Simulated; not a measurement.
Reaction (substitution at a C–Zn bond): `[CH3][Zn][CH](F)S` + NH₃ → `NC(F)S` + `[CH3][ZnH]`

Isolated molecules relaxed with PBE0-D4/def2-TZVP; ΔE leaves out vibrations. CBS: MP2 limit from def2 TZ/QZ plus the TZ coupled-cluster correction, frozen cores. This one scheme is used for every species. DFT in def2-TZVPP. Scalar relativity is left out up to krypton. One conformer a species, not always the lowest.

```json
{"level": "ωB97X-V", "ΔE (kJ/mol)": "14.7"}
{"level": "PBE0", "ΔE (kJ/mol)": "17.0"}
```

Q: What does CCSD(T)/CBS give? (Estimate.)

A: The calculation gave: +28.4 kJ/mol. The listed levels differ from it by -13.7, -11.4 kJ/mol.

Largest T1 diagnostic among the species: 0.014.

From PBE to PBE0 (25 % exact exchange), in def2-TZVPP and without D4, ΔE moves by −5.0 kJ/mol. At CCSD(T), def2-SVP lies −25.9 kJ/mol from the extrapolated value and def2-TZVPP −7.8 kJ/mol.

CCSD(T)/CBS has its own doubt, a few kJ/mol, so smaller differences from it don't rank the levels.

Wall-clock times of runs on species here: PBE0-D4/def2-TZVP vibrational analysis (4 runs), 7.5 s to 2.4 min each. They ran on 2 to 4 threads of various AMD EPYC, Arm Neoverse and Intel Xeon processors. Shared hosts; development build.
